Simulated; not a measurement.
Results at the PBE0-D4/def2-TZVP geometry: HOMO energy (ωB97M-V/def2-TZVPP) -9.84 eV; HOMO energy (B3LYP/def2-TZVPP) -7.26 eV; LUMO energy (PBE0/def2-TZVPP) 0.49 eV.

Each molecule was computed in one conformer, which needn't be the lowest.

Task: Which molecule gave them?
A. `C1=NCO1`
B. `[SiH3][O][SbH2]`
C. `SB1OC[SiH2]1`
D. `CN[Si](O)(F)Cl`

Result: D. The others give `[SiH3][O][SbH2]`: -9.66, -7.35, -1.42; `SB1OC[SiH2]1`: -9.72, -7.42, -0.82; `C1=NCO1`: -10.44, -7.85, 0.03.

B3LYP here is the variant with VWN-RPA as its local correlation; programs differ in this.

Wall times of runs on species here: PBE0-D4/def2-TZVP vibrational analysis (2 runs), 62 to 90 s each. They ran on 2 threads of Arm Neoverse V1 or Arm Neoverse V2. Shared hosts; development build.
